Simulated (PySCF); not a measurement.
Compound: C₆H₁₀OSi.
Numbering: `[CH3:1][O:2][C:3]1=[CH:4][C:5]([CH3:6])=[CH:7][SiH2:8]1`

Structure used (GFN2-xTB), in Å, numbered top down from 1:
```xyz
18
C6H10OSi angstrom
C     -2.833    0.827    0.517
O     -2.283   -0.390    0.066
C     -0.936   -0.469   -0.030
C     -0.019    0.472    0.250
C      1.367    0.068    0.041
C      2.448    1.058    0.329
C      1.566   -1.187   -0.403
Si    -0.075   -2.062   -0.624
H     -3.913    0.691    0.525
H     -2.571    1.651   -0.155
H     -2.484    1.066    1.527
H     -0.227    1.470    0.607
H      3.430    0.634    0.133
H      2.403    1.371    1.373
H      2.318    1.947   -0.288
H      2.556   -1.572   -0.585
H     -0.433   -2.388   -2.005
H     -0.321   -3.182    0.286
```

Definitions: NICS(0) = −σiso at the ring centroid; NICS(1) = −σiso and NICS(1)zz = −σzz at ±1 Å along the ring normal z. Level: GIAO PBE0/pcSseg-1 (PySCF, non-relativistic, gas phase) on the GFN2-xTB geometry, one conformer.

Ring bond lengths (Å), with Mayer bond orders in brackets: C3–C4 1.343 (1.68), C4–C5 1.459 (1.06), C5–C7 1.346 (1.83), C7–Si8 1.873 (0.93), Si8–C3 1.906 (0.85).

Q: What do the NICS probes read (ppm)?

A: 
| ring | type | NICS(0) | NICS(1), two faces | NICS(1)zz, two faces | rms pucker (Å) | centre to ring atoms, mean (Å) |
| --- | --- | --- | --- | --- | --- | --- |
| C3–C4–C5–C7–Si8 | 5-membered ring with Si; formal bonds 2 double, 3 single | 0.9 | -1.0 / -1.0 | 4.2 / 4.2 | 0.00 | 1.34 |

Q: What do they say, and how far can they be read as aromaticity?

A: 
- C3–C4–C5–C7–Si8: mean NICS(1)zz 4.2 ppm, deshielded. Si8 has four or more neighbours; no verdict on aromaticity is drawn.

Q: At the second NICS(1) probe listed for ring C3–C4–C5–C7–Si8, 1 Å off the ring, how large is the induced field along the normal in 11.7 T applied along it?

A: NICSzz × B0 = 4.2 ppm × 11.7 T = 49 μT, along the applied field.

Q: List the ring angles and the Hirshfeld charges of the ring atoms.

A: 
- C3–C4–C5–C7–Si8: C3 110.0° (-0.012 e), C4 115.1° (-0.104 e), C5 116.5° (+0.016 e), C7 110.2° (-0.185 e), Si8 88.2° (+0.328 e); sum 540.0° against 540° for a flat convex ring.

Hardware: an AMD EPYC 9R14 with one thread (shared host). Cost: 23 s of wall time, 0.85 GiB resident at most. This is the whole shielding run at PBE0/pcSseg-1, SCF included.
